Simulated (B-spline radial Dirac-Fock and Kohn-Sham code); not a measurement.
# Form factor and incoherent scattering function of Pu²⁺

System: the Pu²⁺ ion in the configuration [Rn] 5f6.

Input file task.json (cfg lists n, l and occupation; rrms is the nuclear radius in fm):

```json
{"items": [{
  "Z": 94,
  "q": 2,
  "cfg": [[1, 0, 2], [2, 0, 2], [2, 1, 6], [3, 0, 2], [3, 1, 6], [3, 2, 10], [4, 0, 2], [4, 1, 6], [4, 2, 10], [4, 3, 14], [5, 0, 2], [5, 1, 6], [5, 2, 10], [5, 3, 6], [6, 0, 2], [6, 1, 6]],
  "A": 244,
  "rrms": 5.8948,
  "do": ["scatter"],
  "s": [0.0, 0.09, 0.11, 0.13, 0.16, 0.2, 0.25, 0.31, 0.38, 0.48, 0.59, 0.73, 0.9, 1.12, 1.39, 1.72, 2.13, 2.63, 3.26, 4.04, 5.0, 6.19, 7.67],
  "pz": [0, 0.1, 0.2, 0.3, 0.4, 0.5, 0.6, 0.8, 1.0, 1.2, 1.4, 1.6, 1.8, 2.0, 2.5, 3.0, 4.0, 5.0, 7.0, 10.0, 15.0, 20.0, 30.0, 40.0, 60.0, 100.0],
  "hv_scatter": [1000, 2000, 5000, 8047.8, 10000, 20000, 100000, 500000]
}]}
```

Command: `python xray_run.py task.json out`

Model: configuration-average Dirac-Fock orbitals. Program: a B-spline atomic structure program. f₀ is the Fourier transform of the spherical electron density, S the Waller-Hartree incoherent function, and s = sin θ/λ. The electron scattering factor follows from the Mott-Bethe formula f_e = 0.023934 Å⁻¹·(Z − f₀)/s².

| s (Å⁻¹) | f₀ | S | f_e (Å) |
| --- | --- | --- | --- |
| 0 | 92.000 | 0.000 | – |
| 0.09 | 88.830 | 3.318 | 15.277 |
| 0.11 | 87.407 | 4.612 | 13.041 |
| 0.13 | 85.808 | 5.947 | 11.601 |
| 0.16 | 83.177 | 7.926 | 10.119 |
| 0.2 | 79.443 | 10.418 | 8.710 |
| 0.25 | 74.765 | 13.312 | 7.366 |
| 0.31 | 69.522 | 16.585 | 6.096 |
| 0.38 | 64.136 | 20.133 | 4.950 |
| 0.48 | 57.684 | 24.600 | 3.773 |
| 0.59 | 51.800 | 28.952 | 2.902 |
| 0.73 | 45.574 | 33.994 | 2.175 |
| 0.9 | 39.467 | 39.452 | 1.611 |
| 1.12 | 33.289 | 45.419 | 1.158 |
| 1.39 | 27.336 | 51.007 | 0.826 |
| 1.72 | 21.726 | 56.226 | 0.585 |
| 2.13 | 17.114 | 61.653 | 0.406 |
| 2.63 | 14.056 | 67.236 | 0.277 |
| 3.26 | 11.667 | 72.582 | 0.185 |
| 4.04 | 9.065 | 76.978 | 0.125 |
| 5 | 6.651 | 80.539 | 0.084 |
| 6.19 | 5.133 | 83.539 | 0.056 |
| 7.67 | 4.235 | 85.991 | 0.037 |

f₀ starts at the number of electrons, 92, and has fallen to half at s ≈ 0.72 Å⁻¹. The sum of ⟨r²⟩ over the electrons is 56.66 bohr². For an ion f_e diverges as s goes to zero, because of the net charge.

Values without a named source are computed, but for edge energies of neutral atoms, which are taken from tables.
